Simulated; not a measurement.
Computed with an electronic-structure code on PBE0-D4/def2-TZVP structures; ΔE is electronic, products minus reactants. CCSD(T)/CBS is the MP2 limit (def2-TZVPP, def2-QZVPP) plus CCSD(T) − MP2 in def2-TZVPP, frozen cores. This one scheme is used for every species. DFT in def2-TZVPP. B3LYP here is the variant with VWN-RPA as its local correlation; programs differ in this.

Consider the silylene loss: `FC1(F)C[SiH]1[SiH3]` → `FC1(F)C[SiH2]1` + `[SiH2]`.

`FC1(F)C[SiH]1[SiH3]`:

```xyz
12

F    -1.247    0.924   -2.352
C    -0.997    0.265   -1.200
F    -1.611   -0.938   -1.248
C    -1.210    1.051    0.062
Si    0.587    0.526   -0.222
Si    1.437   -1.235    1.030
H    -1.793    0.550    0.830
H    -1.468    2.096   -0.081
H     1.483    1.596   -0.719
H     2.065   -0.722    2.276
H     2.453   -1.984    0.247
H     0.302   -2.128    1.376
```

`FC1(F)C[SiH2]1`:

Z-matrix (Å, degrees):
```
C
F 1 1.351
C 1 1.512 2 115.4
F 1 1.351 2 108.7 3 -131.5
Si 1 1.870 2 122.2 3 77.1
H 3 1.086 1 115.0 2 -131.9
H 3 1.086 1 115.1 2 3.6
H 5 1.477 1 119.2 2 -3.0
H 5 1.477 1 119.3 2 150.6
```

`[SiH2]`:

```xyz
3

Si    0.008    0.709   -0.062
H     1.082   -0.358    0.124
H    -1.090   -0.350   -0.061
```

```json
{"level": "r2SCAN-D4", "ΔE (eV)": "2.84"}
{"level": "B3LYP-D4", "ΔE (eV)": "2.54"}
{"level": "B2PLYP", "ΔE (eV)": "2.51"}
{"level": "HF/def2-TZVPP", "ΔE (eV)": "2.27"}
```

Q: What does CCSD(T)/CBS give? (An estimate is asked.)

A: Computed: +2.58 eV. The listed levels differ from it by 0.26, -0.04, -0.07, -0.31 eV.

Largest T1 diagnostic among the species: 0.014.

The D4 term adds +0.14 eV with B3LYP and +0.08 eV with PBE0; it sums over pairs of atoms, weighted by their polarisabilities, and B3LYP, whose exchange is more repulsive, gets the larger term. From PBE to PBE0 (25 % exact exchange), in def2-TZVPP and without D4, ΔE moves by +0.06 eV.

CCSD(T)/CBS has its own doubt, a few kJ/mol and more with outer-core shells, so smaller differences from it don't rank the levels.

Wall times of runs on species here (3 to 12 atoms): CCSD(T)/def2-QZVPP single point, 2.1 s on 2 threads; PBE0-D4/def2-TZVPP single point (3 runs), 0.25 to 4.2 s each on 2 threads, plus one NVIDIA H100 GPU for one of the runs; MP2/def2-QZVPP single point (2 runs), 4.1 to 30 s each on 2 threads, plus one NVIDIA H100 GPU for one of the runs; PBE0-D4/def2-TZVP vibrational analysis (2 runs), 0.9 s to 3.2 min each on 2 threads. They ran on AMD EPYC 7R13 or Arm Neoverse V2 (where recorded). Some hosts and some GPUs were shared with other jobs. The program was a development build.
